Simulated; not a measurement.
Reaction (ligand exchange at the Si–C bond): `C[Si]1(Cl)CO1` + NH₃ → `N[Si]1(Cl)CO1` + CH₄

Program: an electronic-structure code. Geometries: PBE0-D4/def2-TZVP. ΔE: electronic, gas phase. CCSD(T)/CBS adds triple-zeta CCSD(T) − MP2 to the extrapolated MP2 energy (def2 sets, frozen cores). This one scheme is used for every species. Functionals use def2-TZVPP. One conformer a species, not always the lowest.

```tsv
level	ΔE (eV)
r2SCAN-D4	-0.67
PBE0-D4	-0.62
ωB97X-V	-0.67
PBE	-0.58
```

(1) What does CCSD(T)/CBS give? (Estimate.)

Largest T1 diagnostic among the species: 0.012.

Results:

(1) The calculation gave: -0.66 eV. The listed levels differ from it by -0.01, 0.04, -0.01, 0.08 eV.

From PBE to PBE0 (25 % exact exchange), in def2-TZVPP and without D4, ΔE moves by −0.04 eV. In def2-TZVPP, CCSD(T) changes the Hartree–Fock value by +0.13 eV (the triples alone add +0.02 eV) and MP2 changes it by +0.11 eV.

CCSD(T)/CBS has its own doubt, a few kJ/mol and more with outer-core shells, so smaller differences from it don't rank the levels.

Wall-clock times of runs on species here (4 to 10 atoms): PBE0-D4/def2-TZVPP single point (4 runs), 0.25 to 3 s each; CCSD(T)/def2-TZVPP single point (4 runs), 0.55 s to 2.1 min each. They ran on 2 to 4 threads of various AMD EPYC and Arm Neoverse processors (where recorded). Some hosts were shared, and the program was a development build.
